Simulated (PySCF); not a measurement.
Ionisation energy of Th⁵¹⁺ by level of theory

Th⁵¹⁺ [Kr] 4d3 (4F) → Th⁵²⁺ [Kr] 4d2 (3F), as a difference of total energies. Calculation: PySCF 2.14, in an uncontracted even-tempered set (18 s from 6.6 bohr⁻², ratio 2.5; 14 p from 8.6 bohr⁻², ratio 2.5; 8 d from 8.6 bohr⁻², ratio 2.5; 4 f from 37 bohr⁻², ratio 2.7; 3 g from 55 bohr⁻², ratio 2.7); the spin-free X2C one-electron Hamiltonian (Gaussian nucleus). Correlated levels: outer shells: [Ar] 3d10 frozen; virtual orbitals above 40 to 60 times the deepest correlated orbital energy dropped. The calculations carry no spin-orbit coupling.

```
                method  ionisation energy (eV)
                   UHF                  2911.3
                   LDA                  2912.7
                   PBE                  2912.9
                  PBE0                  2912.9
                r2SCAN                  2913.4
    MP2 (outer shells)                  2911.2
SCS-MP2 (outer shells)                  2911.1
```

Spin-orbit coupling is strong in these open shells (close to jj coupling). The scalar numbers leave it out and a first-order estimate fails, so it can dominate the gap to the real levels.

Breit and QED terms and the two-electron picture change are absent.

For comparison: 2935 ± 4 eV (theoretical estimate listed by NIST; NIST Atomic Spectra Database, ionization energies).
